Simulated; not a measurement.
Reaction (substitution at a C–O bond): `C[O][Mo](=[O])([OH])([Cl])[Cl]` + `N=C=C=O` → `CN=C=C=O` + `[O]=[Mo]([OH])([OH])([Cl])[Cl]`

Gas-phase electronic energies from the program, PBE0-D4/def2-TZVP geometries. CCSD(T)/CBS adds triple-zeta CCSD(T) − MP2 to the extrapolated MP2 energy (def2 sets, frozen cores). Functionals use def2-TZVPP. def2 core potentials past Kr. For Mo outer-core shells are correlated without core-valence functions, which leaves a few kJ/mol of doubt a bond. One conformer a species, not always the lowest.

`C[O][Mo](=[O])([OH])([Cl])[Cl]`:

```xyz
11

C    -0.506   -1.645   -0.908
O    -0.940   -0.506   -0.232
Mo   -0.183    0.968    0.564
O    -1.534    1.759    1.081
O     1.125    2.153    1.161
Cl    0.662   -0.528    2.118
Cl    0.476    1.556   -1.579
H     0.058   -1.349   -1.800
H    -1.376   -2.235   -1.199
H     0.142   -2.236   -0.250
H     2.075    2.064    1.045
```

`N=C=C=O`:

Cartesian coordinates in Å:
```
N 1.010 -0.569 0.630
C 0.215 0.018 -0.137
C -1.105 0.340 -0.136
O -2.070 0.803 -0.582
H 1.951 -0.592 0.225
```

`CN=C=C=O`:

Z-matrix (Å, degrees):
```
C
N 1 1.442
H 1 1.094 2 114.0
H 1 1.094 2 107.9 3 -122.8
H 1 1.094 2 107.9 3 122.8
C 2 1.252 1 117.9 3 -0.0
C 6 1.342 2 138.0 1 -180.0
O 7 1.161 6 157.4 2 180.0
```

`[O]=[Mo]([OH])([OH])([Cl])[Cl]`:

```xyz
8

O     0.445    1.850    0.629
Mo    0.222    0.257    0.275
O     1.397    0.067   -1.147
O    -1.348   -0.072    1.203
Cl   -1.295   -0.177   -1.523
Cl    1.490   -0.976    1.684
H     1.188   -0.391   -1.967
H    -2.099   -0.558    0.846
```

Q: Is it downhill or uphill in electronic energy at CCSD(T)/CBS, and by how much? (Estimate.)

A: the program gave: Downhill: ΔE = -14.7 kJ/mol.

Q: What do these levels give: PBE-D4, r2SCAN-D4, ωB97X-V, B2PLYP, r2SCAN, SCS-MP2/def2-TZVPP, CCSD(T)/def2-TZVPP, MP2/def2-QZVPP, SCS-MP2/def2-QZVPP, HF/CBS(def2), MP2/CBS(def2), CCSD/CBS(def2)? (An estimate is asked.)

A: The calculation gave: PBE-D4 -19.5, r2SCAN-D4 -18.6, ωB97X-V -16.5, B2PLYP -16.1, r2SCAN -19.7, SCS-MP2/def2-TZVPP -13.8, CCSD(T)/def2-TZVPP -11.7, MP2/def2-QZVPP -17.1, SCS-MP2/def2-QZVPP -15.9, HF/CBS(def2) -17.4, MP2/CBS(def2) -18.1, CCSD/CBS(def2) -17.1 kJ/mol.

Largest T1 diagnostic among the species: 0.024, so the coupled-cluster value is less sure than usual.

The D4 term adds +5.5 kJ/mol with B3LYP and +3.3 kJ/mol with PBE0; it sums over pairs of atoms, weighted by their polarisabilities, and B3LYP, whose exchange is more repulsive, gets the larger term.

B3LYP here is the variant with VWN-RPA as its local correlation; programs differ in this.

Wall-clock times of runs on species here (5 to 11 atoms): PBE-D4/def2-TZVPP single point (4 runs), 1.1 to 9.5 s each on 2 threads, plus one NVIDIA H100 GPU for one of the runs; r2SCAN-D4/def2-TZVPP single point (4 runs), 2.5 to 13 s each on 2 threads, plus one NVIDIA H100 GPU for one of the runs; CCSD(T)/def2-TZVPP single point (4 runs), 10 to 85 s each on 2 threads, plus one NVIDIA H100 GPU for 2 of the runs; PBE0-D4/def2-TZVP vibrational analysis (3 runs), 32 s to 1.9 min each on 2 threads, plus one NVIDIA H100 GPU for one of the runs. They ran on AMD EPYC 7R13 or Arm Neoverse V1. The hosts and some GPUs were shared, and the program was a development build.
